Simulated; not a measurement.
All-electron atom: Pm XVI in [Ar] 3d10 4s1 4p6 4d10 4f1 (not the ground configuration). Calculated with a radial shooting solver on a logarithmic mesh with Libxc functionals: scalar-relativistic Kohn-Sham, PBE, spin-polarised, spherical densities, finite nucleus; open shells are filled with parallel spins first (spin-orbit coupling, left out, can overturn this in heavy ions); Fermi nuclear charge, rms radius 4.962 fm.

Normalised radial functions P(r) = r R(r), r in bohr:

r,3d down,4s up,4f down
0.002562,0.0002,0.2011,0.0000
0.003309,0.0004,0.2400,0.0000
0.00424,0.0008,0.2805,0.0000
0.005477,0.0016,0.3222,0.0000
0.007019,0.0031,0.3578,0.0000
0.009067,0.0063,0.3820,0.0000
0.01162,0.0122,0.3825,0.0001
0.01501,0.0240,0.3454,0.0001
0.01923,0.0457,0.2587,0.0003
0.02484,0.0867,0.1058,0.0008
0.03209,0.1602,-0.1084,0.0021
0.04113,0.2807,-0.3455,0.0049
0.05312,0.4787,-0.5525,0.0114
0.06808,0.7605,-0.6171,0.0252
0.08794,1.1433,-0.4406,0.0545
0.1127,1.5615,-0.0112,0.1088
0.1456,1.9390,0.5536,0.2080
0.1865,2.1130,0.9059,0.3618
0.241,1.9752,0.7244,0.5857
0.3113,1.5214,-0.0646,0.8537
0.3989,0.9428,-1.0100,1.0970
0.5152,0.4333,-1.5515,1.2432
0.6603,0.1453,-1.3843,1.2054
0.8529,0.0304,-0.8000,0.9707
1.093,0.0039,-0.3056,0.6322
1.412,0.0002,-0.0676,0.3031
1.809,0.0000,-0.0084,0.1010
2.337,0.0000,-0.0004,0.0192

3d down: eigenvalue -1332.7 eV, 0 radial nodes, <r> = 0.236 bohr, 90 % of the charge inside 0.367 bohr. 4s up: eigenvalue -621.20 eV, 3 radial nodes at r = 0.0284, 0.113, 0.306 bohr, <r> = 0.578 bohr, 90 % of the charge inside 0.825 bohr. 4f down (empty): eigenvalue -287.10 eV, 0 radial nodes, <r> = 0.684 bohr, 90 % of the charge inside 1.06 bohr.

The calculation behind this took 0.24 s on one thread of Arm Neoverse N1. The host was shared, so the time is rough.
